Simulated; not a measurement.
Values are calculated unless marked as measured or tabulated.
Q: Species: Fm3+. Configuration: [Rn] 5f11. Code: a radial shooting solver on a logarithmic mesh with Libxc functionals. Model: Dirac Kohn-Sham, PBE, spin-unpolarised, spherical densities, point nucleus; open shells fill j = l - 1/2 first.

Spin-orbit splittings of the eigenvalues, e(l+1/2) - e(l-1/2), with zeta = 2 splitting/(2l+1) and mean radii in bohr:

shell  occ.  splitting (eV)  zeta (eV)  <r> j=l-1/2  <r> j=l+1/2
2p        6            5856       3904      0.03949      0.05089
3p        6            1379      919.3       0.1208       0.1412
3d       10           264.4      105.7       0.1211       0.1270
4p        6           374.4      249.6       0.2759       0.3148
4d       10           66.31      26.53       0.3084       0.3195
4f       14               ?          ?       0.3022       0.3075
5p        6           96.95      64.63       0.5841       0.6655
5d       10           14.33      5.733       0.7271       0.7548
5f       11           2.078     0.5937        1.050        1.082
6p        6           15.69      10.46        1.372        1.621

Estimate the 4f splitting.

A: 18.42 eV (zeta = 5.262 eV).

Time and hardware: the run behind this took 0.17 s (wall time) on one thread (processor not recorded).
